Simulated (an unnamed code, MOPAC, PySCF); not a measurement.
Species: dimethylsilyloxyboronic acid, C₂H₉BO₃Si, charge 0, multiplicity 1. SMILES: OB(O)O[SiH](C)C
Structure (B3LYP-D3(BJ)/def2-TZVP (unnamed code) minimum search):
```xyz
16

C     -2.1160     1.4315     0.5494
Si    -1.0514     0.4086    -0.5868
C     -1.6124    -1.3796    -0.6030
O      0.5164     0.5360    -0.0881
B      1.5976    -0.2088     0.3111
O      2.7790     0.4106     0.6064
O      1.5813    -1.5717     0.4450
H     -3.1568     1.4246     0.2168
H     -1.7774     2.4690     0.5722
H     -2.0850     1.0438     1.5703
H     -1.1140     0.9458    -1.9672
H     -1.5884    -1.8230     0.3963
H     -1.0070    -1.9923    -1.2758
H     -2.6445    -1.4422    -0.9569
H      2.7237     1.3630     0.4883
H      0.7376    -1.9756     0.2302
```
Charge 0, spin multiplicity 1.

Property: size of the dipole moment, in D. Terms: six Cartesian d functions in 6-31G* and its kin unless marked 5d; 6-311+G** with 5d, 6d on Na to Ar in the unnamed code; spin-orbit terms left out; dispersion terms only where a functional's name holds one; non-relativistic; LANL2DZ with its own core potentials from Na on. Ab initio and DFT rows: single points at B3LYP-D3(BJ) geometries (unnamed code). Semi-empirical rows: dipoles at the shared geometry.

| level | program | size of the dipole moment (D) |
|---|---|---|
| AM1 | MOPAC | 3.04 |
| MNDO | MOPAC | 2.95 |
| PBE/LANL2DZ | unnamed code | 4.50 |
| PBE/6-311+G** | unnamed code | 3.46 |
| BP86/def2-SVP | PySCF | 3.12 |
| B3LYP/STO-3G | unnamed code | 2.87 |
| B3LYP/3-21G | unnamed code | 3.85 |
| B3LYP/LANL2DZ | unnamed code | 4.65 |
| B3LYP/6-31G* | unnamed code | 3.34 |
| B3LYP/cc-pVDZ | unnamed code | 3.13 |
| B3LYP/6-311+G** | unnamed code | 3.57 |
| PBE0/6-311+G** | unnamed code | 3.58 |
| M06-2X/6-311+G** | PySCF | 3.63 |

No value to compare with is used here. The 13 habitual levels span 2.87 (B3LYP/STO-3G) to 4.65 D (B3LYP/LANL2DZ).

The levels are drawn from those run, B3LYP/6-31G* more often than the rest, none by its result; left out are runs that failed, that the program found above a lower state of the same kind, or whose <S^2> lies over 0.5 above the pure value.
